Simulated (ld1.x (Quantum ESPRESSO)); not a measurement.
**Configuration tests for copper (Cu) (TM)**

- Element: copper
- Generator: ld1.x (Quantum ESPRESSO) 7.5
- Type: norm-conserving Troullier–Martins (Kleinman–Bylander form)
- Functional: LDA (PZ)
- Relativity: scalar-relativistic
- Frozen core: [Ne]
- Valence charge: 19
- Reference configuration: 3s2 3p6 3d9 4s2 4p0
- Partial waves: 3s (bound): rc 0.70 bohr; 3p (bound): rc 1.00 bohr; 3d (bound): rc 0.90 bohr
- Local potential: the d channel
- Core correction: a·sin(br)/r model core inside 0.65 bohr

Occupied shells without a wave of their own: 4s. They enter only through the test configuration that unscreens the potential, and ld1.x also counts them in the model core charge.

Energies are relative to the spin-unpolarised reference configuration 3s2 3p6 3d9 4s2 4p0; without spin polarisation the order of configurations can differ from experiment. Spin-polarised rows fill each open shell by Hund’s rule, majority spin first. The frozen-core shift is the all-electron ΔE with the core orbitals held at their reference shape minus the fully relaxed ΔE.

ld1.x takes every shell without a wave as core, so the model core holds the 4s electrons as well and exchange and correlation see them twice. This cancels in the reference configuration, but the file is broken for other ones, and its errors say nothing about a proper core correction.

```tsv
valence configuration	charge	ΔE all-electron (eV)	error AE − PS (meV)	frozen-core shift (meV)
3s2 3p6 3d10 4s1 4p0	0	-2.003	-152	+3.6
3s2 3p6 3d10 4s0 4p0	+1	6.431	-727	+5.3
3s2 3p6 3d9 4s0 4p0	+2	28.118	-1425	+3.1
3s2 3p6 3d9 4s1 4p1	0	4.931	-267	+0.6
3s2 3p6 3d10 4s0 4p1	0	2.254	-414	+4.5
3s2 3p6 3d8 4s0 4p0	+3	67.482	-2230	-0.2
3s2 3p5 3d10 4s1 4p0	+1	77.462	-390	+32
3s2 3p6 3d9 4s2 4p0 (spin-polarised)	0	-0.235	+25	+0.4
3s2 3p6 3d10 4s1 4p0 (spin-polarised)	0	-2.187	-204	+3.5
```

Levels in the configuration 3s2 3p6 3d10 4s1 4p0 (spin-polarised):

```tsv
level	all-electron (eV)	pseudo (eV)
3s up	-114.078	-114.290
3p up	-71.967	-72.171
3d up	-5.335	-5.532
4s up	-5.164	-5.381
3s down	-114.098	-114.283
3p down	-71.972	-72.150
3d down	-5.189	-5.394
```

A variational frozen-core shift is positive and of second order in the change. This column holds negative values, so the frozen-core run of ld1.x carries numerical noise or an error of first order here, and the column gives no more than the rough size of the effect.

Timing: the run behind this took 3.2 s (wall time) on one thread (processor not recorded).
